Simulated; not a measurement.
Results at the PBE0-D4/def2-TZVP geometry: HOMO–LUMO gap (B3LYP/def2-TZVPP) 6.49 eV; HOMO–LUMO gap (ωB97M-V/def2-TZVPP) 11.57 eV; size of the dipole moment (PBE/def2-TZVPP) 1.82 D.

Problem. Which molecule gave them?
A. `C#CC(=O)OC`
B. `C=CCC(=O)O`
C. `C=C1CC(=O)O1`
D. `SC1CCCCC1`

Solution. A. The others give `C=CCC(=O)O`: 7.32, 12.22, 1.58; `SC1CCCCC1`: 6.64, 11.05, 1.56; `C=C1CC(=O)O1`: 6.89, 11.88, 3.30.

B3LYP here is the variant with VWN-RPA as its local correlation; programs differ in this.

Wall times of runs on species here: PBE0-D4/def2-TZVP vibrational analysis (3 runs), 74 s to 2.9 min each. They ran on 4 threads of Arm Neoverse V1 or Intel Xeon Platinum 8488C. Shared hosts; development build.
